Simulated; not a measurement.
Worked example: CH2I2 + C3H6I2 → CHI3 + C3H7I

Species: CH2I2 `ICI`, singlet; C3H6I2 `CC(I)CI`, singlet; CHI3 (iodoform) `IC(I)I`, singlet; C3H7I `CCCI`, singlet. The partners trade H for I; both sit on C, so the bond types are kept.

Shapes, held fixed at every level: PBE0-D4/def2-TZVP. Flexible molecules stand in one conformer, not always the lowest. Programs: an electronic-structure code. Electronic energies: no zero-point or thermal term.

At CCSD(T)/def2-TZVPP; 1 Eh = 2625.50 kJ/mol:

```
species  energy (Eh)
  CH2I2  -633.508921
 C3H6I2  -712.003166
   CHI3  -930.038845
  C3H7I  -415.458076
```

Problem. Work out ΔE of the reaction at this level.

Solution. 
1. Products less reactants: (-930.038845) + (-415.458076) − [(-633.508921) + (-712.003166)] = 0.015166 Eh = +39.8 kJ/mol.

Other levels give +35.3 (MP2/def2-TZVPP) to +40.5 kJ/mol (r2SCAN-D4/def2-TZVPP). No measured value is set beside it here. For atoms past krypton def2 sets carry core potentials with scalar relativity. Outer-core shells of I are correlated in most correlated rows, in sets that cover them unevenly.

Run times: 28 timed runs behind this (inputs of 5 to 11 atoms) needed 3.3 s to 4.3 min of wall time each (median 8.5 s), on 1 to 4 threads of various AMD EPYC and Arm Neoverse processors (where recorded), plus one NVIDIA H100 GPU for 7 of the runs. Some hosts and some GPUs were shared, so the times are rough. The program was a development build.
